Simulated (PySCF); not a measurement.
Intended: C5H5In (SMILES [In+].c1cc[cH-]c1), singlet, at a GFN2-xTB geometry (such geometries of metal compounds can be far from the true shape) (all electrons, no relativity), PySCF with M062X/3-21G.

PySCF was given this input:
```python
from pyscf import gto, scf, dft

mol = gto.M(
    atom='''
In    0.678884    0.066529   -0.696121
C    -0.461432   -1.123396    1.331011
C    -1.468465   -0.979072    0.362706
C    -1.744480    0.391061    0.224470
C    -0.908033    1.093527    1.107340
C    -0.115066    0.157541    1.791219
H    -0.107972   -2.058657    1.740288
H    -2.020906   -1.784503   -0.099078
H    -2.545217    0.818166   -0.361668
H    -0.956325    2.152550    1.315408
H     0.549975    0.374576    2.614488
''',
    basis='3-21g',
    charge=0,
    spin=0,
    verbose=5,
)

mf = dft.RKS(mol)
mf.xc_code = 'm062x'
mf.kernel()
```

Output, abridged:

```
PySCF version 2.14.0

[INPUT] verbose = 5
[INPUT] max_memory = 4000
[INPUT] num. atoms = 11
[INPUT] num. electrons = 84
[INPUT] charge = 0
[INPUT] spin (= nelec alpha-beta = 2S) = 0
[INPUT] symmetry False subgroup None
[INPUT] Mole.unit = angstrom
[INPUT] Symbol           X                Y                Z      unit          X                Y                Z       unit  Magmom
[...]
[INPUT] ---------------- BASIS SET ----------------
[INPUT] l, kappa, [nprim/nctr], expnt,             c_1 c_2 ...
[INPUT] C
[...]
                                25.9109           0.358794
                                5.53335           0.700713
[...]
                                0.770545          1.21584
[...]
                                0.770545          0.860619
[...]
[INPUT] H
[...]
                                0.824547          0.904691
[...]
[INPUT] In
[...]
                                1848.9136         0.367675
                                406.36833         0.690136
[...]
                                119.7744          0.083444
                                38.66927          0.969688
[...]
                                22.49642          0.059773
                                6.697117          1.082148
[...]
                                2.502158          0.463364
                                0.942025          0.821968
[...]
                                0.16597           1.189893
[...]
                                119.7744          0.609651
                                38.66927          0.397025
[...]
                                22.49642          0.529087
                                6.697117          0.662068
[...]
                                2.502158          0.503676
                                0.942025          0.558181
[...]
                                0.16597           0.990331
[...]
                                28.394632         0.488498
                                8.924805          0.585019
[...]
                                1.537148          0.569311
                                0.499492          0.384064

nuclear repulsion = 486.653896202293
number of shells = 48
number of NR pGTOs = 171
number of NR cGTOs = 86
basis = 3-21g
ecp = {}

******** <class 'pyscf.dft.rks.RKS'> ********
method = RKS
initial guess = minao
damping factor = 0
level_shift factor = 0
DIIS = <class 'pyscf.scf.diis.CDIIS'>
diis_start_cycle = 1
diis_space = 8
diis_damp = 0
SCF conv_tol = 1e-09
[...]
  1.68747626e-01  1.90441691e-01  1.90442252e-01  1.97610199e-01
  2.39655848e-01  2.39658085e-01  3.67806540e-01  3.67807668e-01
  4.18485800e-01  6.65115998e-01  6.65116427e-01  7.04459086e-01
  7.09924352e-01  7.09925419e-01  7.58223358e-01  7.58225372e-01
  7.62607277e-01  7.62608295e-01  7.70642314e-01  9.32812253e-01
  9.32814328e-01  9.67627773e-01  9.85991292e-01  9.85992284e-01
  1.05178704e+00  1.23298182e+00  1.23298477e+00  1.32983037e+00
  1.32983361e+00  1.44354808e+00  1.67111545e+00  1.67112243e+00
  1.92372996e+00  1.92373277e+00]
nelec by numeric integration = 83.99998315284644
E1 = -9123.933145071249  E2 = 2734.6613319350186  Ecoul = 2912.7192070748793  Exc = -178.05787513986084
cycle= 9 E= -5902.61791693394  delta_E= -3.37e-11  |g|= 1.63e-05  |ddm|= 4.2e-05
[...]
  mo_energy =
[-9.77453382e+02 -1.43341735e+02 -1.33457080e+02 -1.33456517e+02
 -1.33456517e+02 -2.70964865e+01 -2.29835987e+01 -2.29829231e+01
 -2.29829231e+01 -1.59671164e+01 -1.59668957e+01 -1.59668956e+01
 -1.59659118e+01 -1.59659117e+01 -9.72175992e+00 -9.72175181e+00
 -9.72044647e+00 -9.72044630e+00 -9.71950094e+00 -4.02673661e+00
 -2.69079680e+00 -2.69060440e+00 -2.69060439e+00 -8.17562850e-01
 -6.97929335e-01 -6.97928244e-01 -6.92741271e-01 -6.92739793e-01
 -6.92260981e-01 -6.33598529e-01 -6.33597711e-01 -4.84031149e-01
 -4.84030710e-01 -4.79402386e-01 -3.84403983e-01 -3.52454517e-01
 -3.52453330e-01 -3.35995246e-01 -3.35993859e-01 -2.14896493e-01
 -2.13168979e-01 -2.13168528e-01 -4.27836885e-02 -4.27827643e-02
  4.64798527e-03  2.52985844e-02  2.53026252e-02  8.37074010e-02
  1.43423253e-01  1.43424842e-01  1.53712648e-01  1.68746785e-01
  1.68749036e-01  1.90442451e-01  1.90443006e-01  1.97610257e-01
  2.39656646e-01  2.39658885e-01  3.67808029e-01  3.67808525e-01
  4.18487204e-01  6.65117010e-01  6.65118112e-01  7.04460506e-01
  7.09925759e-01  7.09926843e-01  7.58223107e-01  7.58228136e-01
  7.62608579e-01  7.62609500e-01  7.70643474e-01  9.32812668e-01
  9.32816438e-01  9.67629109e-01  9.85992486e-01  9.85993460e-01
  1.05178825e+00  1.23298292e+00  1.23298587e+00  1.32983075e+00
  1.32983539e+00  1.44354931e+00  1.67111677e+00  1.67112377e+00
  1.92373219e+00  1.92373313e+00]
nelec by numeric integration = 83.99998315280556
E1 = -9123.93311399181  E2 = 2734.6613008559834  Ecoul = 2912.7191705226987  Exc = -178.05786966671508
Extra cycle  E= -5902.61791693353  delta_E= 4.04e-10  |g|= 3.98e-05  |ddm|= 7.57e-05
converged SCF energy = -5902.61791693353
```

Why isn't this the intended calculation, and what should change?

The functional was set on a name that is no attribute, so the default LDA ran. The run ends without an error, but with the wrong result: -5902.61792 Eh against -5909.94002 Eh for the correct input (7.32 Eh). Signs: functional in use LDA,VWN in place of m062x. Mend: mf.xc.
```diff
 mf = dft.RKS(mol)
-mf.xc_code = 'm062x'
+mf.xc = 'm062x'
 mf.kernel()
```
